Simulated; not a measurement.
Species: K+. Configuration: [Ne] 3s2 3p5 4s1 (not the ground configuration). Calculated with a radial shooting solver on a logarithmic mesh with Libxc functionals: non-relativistic Kohn-Sham, BLYP, spin-unpolarised, spherical densities, point nucleus.

Radial electron density D(r) = 4 pi r^2 rho(r):

r (bohr)  D(r) (e/bohr)
0.00347          0.6035
0.003976         0.7770
0.004592          1.012
0.005261          1.295
0.006027          1.652
0.006905          2.097
0.007911          2.649
0.009063          3.328
0.01038           4.154
0.01199           5.213
0.01374           6.403
0.01574           7.791
0.01803           9.376
0.02066           11.14
0.02367           13.06
0.02712           15.05
0.03132           17.15
0.03588           18.99
0.04111           20.53
0.0471            21.63
0.05396           22.14
0.06182           21.98
0.07083           21.17
0.0818            19.76
0.09371           18.18
0.1074            16.75
0.123             15.88
0.1409            15.88
0.1615            16.85
0.185             18.60
0.2136            20.76
0.2448            22.33
0.2804            22.74
0.3213            21.57
0.3681            18.83
0.4217            15.04
0.4831            11.06
0.5579            7.616
0.6392            5.710
0.7323            5.166
0.839             5.546
0.9613            6.150
1.101             6.352
1.262             5.867
1.457             4.720
1.669             3.397
1.913             2.197
2.191             1.327
2.511            0.8098
2.876            0.5507
3.295            0.4240
3.806            0.3314
4.36             0.2425
4.995            0.1543
5.723           0.08257
6.557           0.03619
7.512           0.01270
8.606          0.003488
9.939         0.0006585

D(r) has 3 maxima, at r = 0.0562, 0.272, 1.08 bohr, and minima at 0.132, 0.732 bohr, inside which lie 2.17, 10.38 electrons.

Timing: the run behind this needed 0.11 s of wall time on one thread (processor not recorded).
